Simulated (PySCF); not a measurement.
**Finite-field polarisability of Li- (lithium, charge -1)**

[He] 2s2, closed-shell 1S. Computed with PySCF 2.14 in aug-cc-pVTZ with one added diffuse shell each of s, p, d, f type (6s5p4d3f, 62 functions), with the non-relativistic Hamiltonian (point nucleus). Frozen: 1s2. Energy changes in a uniform field (μhartree):

```json
{"axis": "x", "F (au)": "0.00041", "HF": "-99.485", "MP2": "-92.980", "CCSD": "-68.663", "CCSD(T)": "-68.663"}
{"axis": "x", "F (au)": "0.00082", "HF": "-406.821", "MP2": "-385.628", "CCSD": "-279.098", "CCSD(T)": "-279.098"}
```

Derive α along x at CCSD(T) from the two fields.

With ΔE = −αF²/2 − γF⁴/24, α = −(16 ΔE(F) − ΔE(2F))/(6F²) = 812.5 bohr³.

And the mean polarisability at each level?

HF 1175, MP2 1093, CCSD 812.5, CCSD(T) 812.5 bohr³.
